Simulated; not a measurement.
## Reading a saddle point

A first-order saddle point of CH$_{6}$F$_{2}$OSi, closed shell, PBE0-D4/def2-TZVP, with one imaginary mode of 1178i cm⁻¹:

Si1  (0.145, 0.479, -0.824)
O2  (0.634, 1.268, 0.764)
F3  (-0.460, -0.550, -1.924)
F4  (-0.964, 1.619, -1.053)
H5  (1.491, 0.614, -1.397)
H6  (0.148, 0.098, 0.928)
C7  (-0.213, -1.117, 0.540)
H8  (0.095, 2.029, 1.005)
H9  (-1.244, -1.346, 0.278)
H10  (0.470, -1.817, 0.060)
H11  (-0.101, -1.276, 1.623)
(Å)

Basis: def2-TZVPP and def2-QZVPP; cores frozen in the correlated methods. Extrapolation: Hartree–Fock as exp(−7.88 √X), correlation as X^−2.97.

(1) Which contacts change along the imaginary mode, and what lies on either side? (Judge from chemistry; the calculation decides.)

(2) Which side is lower, and how far does the saddle lie above each? (Judge from chemistry; the value comes from the calculation.)

The T1 diagnostic stays at or below 0.012.

Answers

(1) The calculation gives: The step is SiH₂OF₂ ([OH][SiH]([F])[F]) + CH₄ → CH₄F₂Si ([CH3][SiH]([F])[F]) + H₂O, with the molecules in contact on both sides. Shortening one way: Si1–C7, O2–H6; lengthening the same way: Si1–O2, H6–C7.
| pair | one side (Å) | saddle (Å) | other side (Å) |
| --- | --- | --- | --- |
| Si1–C7 | 3.78 | 2.13 | 1.84 |
| O2–H6 | 2.95 | 1.28 | 0.96 |
| Si1–O2 | 1.61 | 1.84 | 3.10 |
| H6–C7 | 1.09 | 1.33 | 4.08 |

(2) By the calculation: The side with Si1–O2, H6–C7 short is lower by 24.03 kcal/mol; the saddle lies 70.76 kcal/mol above it and 46.73 kcal/mol above the other (CCSD(T) at an estimated basis limit (MP2 extrapolated from triple and quadruple zeta, plus CCSD(T) − MP2 in triple zeta); electronic energies).

Labels in which every atom is bracketed show which atoms are joined, not bond orders.

For scale, one of the runs: CCSD(T)/def2-TZVPP, 250 basis functions, launched by `dft run in.yaml --threads 8 --pin off --events-out ev --progress --plain --max-ram 19148MiB`. Time: 22 s of wall clock on 8 CPU threads of an Intel Xeon 6975P-C; the host was shared. Peak host memory: 6 GiB.
